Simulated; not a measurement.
Values are calculated unless marked as measured or tabulated.
Cf III, configuration [Rn] 5f8 7s2 (not the ground configuration).

Code: a radial shooting solver on a logarithmic mesh with Libxc functionals. Model: scalar-relativistic Kohn-Sham, r2SCAN, spin-unpolarised, spherical densities, finite nucleus; meta-GGA in the generalised Kohn-Sham scheme; Fermi nuclear charge, rms radius 5.84 fm (estimated from 0.836 A^(1/3) + 0.57 fm).

Energy parts (eV):
| part | energy |
|---|---|
| total | -895679.34 |
| kinetic | 1082812.92 |
| electron-nucleus | -2291797.10 |
| Hartree | 327694.85 |
| exchange-correlation | -14390.01 |

Orbitals (lengths in bohr, moments of r in powers of bohr):
orbital	occ.	eigenvalue (eV)	<r^4>
1s	2	-135661.2	1.390e-07
2s	2	-26062.68	0.00001841
2p	6	-21145.40	0.00001796
3s	2	-6750.048	0.0006462
3p	6	-5400.895	0.0008123
3d	10	-4338.377	0.0006346
4s	2	-1812.119	0.01262
4p	6	-1371.254	0.01809
4d	10	-964.5176	0.02237
4f	14	-548.6776	0.02340
5s	2	-436.1680	0.2121
5p	6	-296.2910	0.3534
5d	10	-157.8137	0.6779
6s	2	-82.9836	4.741
6p	6	-48.3327	11.34
5f	8	-30.6598	3.952
7s	2	-18.8484	156.6

The highest occupied level is 7s at -18.848 eV. Summed over all electrons, <r^2> = 67.25 bohr^2, which gives a Langevin (diamagnetic) susceptibility term of -53.3 x 10^-6 cm^3/mol. The density falls to 0.001 e/bohr^3 at r = 4.48 bohr. The electron density at the nucleus is 1.149e+07 e/bohr^3 (large components only).

The calculation behind this took 0.15 s (wall time) on one thread (processor not recorded).
